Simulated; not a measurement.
Reactions of `OC[SiH](O)[SiH3]`.

Gas-phase electronic energies from the program, PBE0-D4/def2-TZVP geometries. CCSD(T)/CBS is the MP2 limit (def2-TZVPP, def2-QZVPP) plus CCSD(T) − MP2 in def2-TZVPP, frozen cores. This one scheme is used for every species, atoms too. Open shells (•) are unrestricted, without spin–orbit coupling. Spin–orbit coupling would lower the free atoms: a little for C, O, Si. One conformer a species, not always the lowest.

(1) Order these by ΔE at CCSD(T)/CBS, lowest first. (Best estimate.)
A. `OC[SiH](O)[SiH3]` + `OPS` → `OP([SiH3])S` + `OC[SiH2]O`
B. `OC[SiH](O)[SiH3]` → `OC(O)[SiH2][SiH3]`
C. `OC[SiH](O)[SiH3]` + `N[SiH](N)O` → `N[SiH](N)O[SiH3]` + `OC[SiH2]O`
D. `OC[SiH](O)[SiH3]` + `[AlH2][NH][SiH3]` → `[AlH2][N]([SiH3])[SiH3]` + `OC[SiH2]O`
E. `OC[SiH](O)[SiH3]` → C• + 8 H• + 2 O• + 2 Si•
F. `OC[SiH](O)[SiH3]` → `OC([SiH3])O[SiH3]`
G. `OC[SiH](O)[SiH3]` → `C[SiH](O)O[SiH3]`
H. `OC[SiH](O)[SiH3]` + H₂ → `OC[SiH2]O` + SiH₄

Largest T1 diagnostic: 0.014, for `OP([SiH3])S`.

Answers

(1) G (-346.8 kJ/mol), C (-110.4 kJ/mol), D (-59.4 kJ/mol), H (-25.7 kJ/mol), A (-14.6 kJ/mol), F (+56.1 kJ/mol), B (+137.7 kJ/mol), E (+4477.0 kJ/mol).

Wall-clock times of runs on species here: PBE0-D4/def2-TZVP vibrational analysis (8 runs), 0.15 s to 2.7 min each. They ran on 2 to 4 threads of various AMD EPYC, Arm Neoverse and Intel Xeon processors (where recorded). Some shared hosts; development build.
